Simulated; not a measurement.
Consider the redistribution: `C=NB(N)O` + `[BH2][SbH][CH3]` → `BB(O)N=C` + `[CH3][SbH][NH2]`.

Computed with an electronic-structure code on PBE0-D4/def2-TZVP structures; ΔE is electronic, products minus reactants. CCSD(T)/CBS adds triple-zeta CCSD(T) − MP2 to the extrapolated MP2 energy (def2 sets, frozen cores). Functionals use def2-TZVPP. B3LYP here is the variant with VWN-RPA as its local correlation; programs differ in this. HSE06 is defined as in plane-wave codes. Elements past krypton have def2 core potentials. For Sb outer-core shells are correlated without core-valence functions, which leaves a few kJ/mol of doubt a bond. Each species was taken in one conformer, which may not be the lowest.

`C=NB(N)O`:

Cartesian coordinates in Å:
```
C -1.296 -1.415 -0.269
N -0.290 -1.016 0.360
B 0.549 0.122 0.051
N 0.325 1.348 0.716
O 1.568 -0.079 -0.848
H -1.694 -0.925 -1.171
H -1.842 -2.305 0.063
H -0.392 1.443 1.411
H 0.919 2.153 0.633
H 2.153 0.673 -0.947
```

`[BH2][SbH][CH3]`:

Z-matrix (Å, degrees):
```
C
Sb 1 2.161
H 1 1.088 2 111.2
H 1 1.089 2 109.0 3 -121.4
H 1 1.090 2 107.8 3 120.2
B 2 2.197 1 99.9 3 -55.0
H 2 1.704 1 97.7 3 42.7
H 6 1.194 2 120.0 1 147.2
H 6 1.195 2 120.1 1 -40.8
```

`BB(O)N=C`:

Cartesian coordinates in Å:
```
B 1.629 0.426 0.200
B 0.131 0.276 -0.572
O -0.318 1.034 -1.628
N -0.707 -0.751 -0.108
C -1.545 -1.097 0.748
H 2.533 -0.341 0.030
H 1.827 1.313 0.985
H 0.325 1.675 -1.934
H -1.943 -0.414 1.510
H -1.933 -2.121 0.771
```

`[CH3][SbH][NH2]`:

```xyz
9

C     0.054   -1.366   -0.415
Sb    1.135    0.459   -0.069
N    -0.302    1.242    1.147
H     0.110   -1.980    0.483
H     0.500   -1.907   -1.251
H    -0.989   -1.146   -0.641
H     0.613    1.143   -1.565
H    -1.152    1.501    0.663
H     0.031    2.055    1.648
```

```csv
level,ΔE (kJ/mol),difference from CCSD(T)/CBS
r2SCAN-D4,134.1,-3.8
B3LYP-D4,129.9,-8.0
HSE06-D4,137.1,-0.8
B2PLYP,135.0,-2.9
PBE,126.7,-11.2
PBE0,136.9,-1.0
CAM-B3LYP,133.7,-4.2
CCSD/def2-SVP,162.6,24.7
CCSD(T)/def2-TZVPP,141.4,3.5
MP2/CBS(def2),141.5,3.6
CCSD(T)/CBS,137.9,0
```

(1) What do rigid-rotor, harmonic-oscillator terms from PBE0-D4/def2-TZVP frequencies (298.15 K, 1 bar) make of the CCSD(T)/CBS value? (Estimate.)

Largest T1 diagnostic among the species: 0.015.

Results:

(1) The calculation gave: ΔZPE = -4.6 kJ/mol, ΔH = +134.2 kJ/mol, ΔS = 6 J/(mol·K), ΔG = +132.4 kJ/mol.

Leaving LDA and LC-ωPBE aside and taking each functional with its dispersion term where it has one, the values, not all of them listed here, spread over 24.4 kJ/mol, from BLYP-D4 to PBE-QIDH. LDA lies +13.6 kJ/mol from PBE without D4. From PBE to PBE0 (25 % exact exchange), in def2-TZVPP and without D4, ΔE moves by +10.1 kJ/mol. At CCSD(T), def2-SVP lies +23.4 kJ/mol from the extrapolated value and def2-TZVPP +3.5 kJ/mol.

CCSD(T)/CBS has its own doubt, a few kJ/mol and more with outer-core shells, so smaller differences from it don't rank the levels.

Wall times of runs on species here (9 to 10 atoms): BLYP-D4/def2-TZVPP single point (4 runs), 1.1 to 2.4 s each; LC-wPBE/def2-TZVPP single point (4 runs), 1.6 to 3 s each; B3LYP-D4/def2-TZVPP single point (4 runs), 2.4 to 4.9 s each; CCSD(T)/def2-SVP single point (4 runs), 2.8 to 5 s each; PBE0-D4/def2-TZVP relaxation (4 runs), 11 s to 2.5 min each; PBE0-D4/def2-TZVP vibrational analysis (4 runs), 66 s to 2.1 min each. They ran on 2 threads of various AMD EPYC, Arm Neoverse and Intel Xeon processors. The hosts were shared, so the times are rough. The program was a development build.
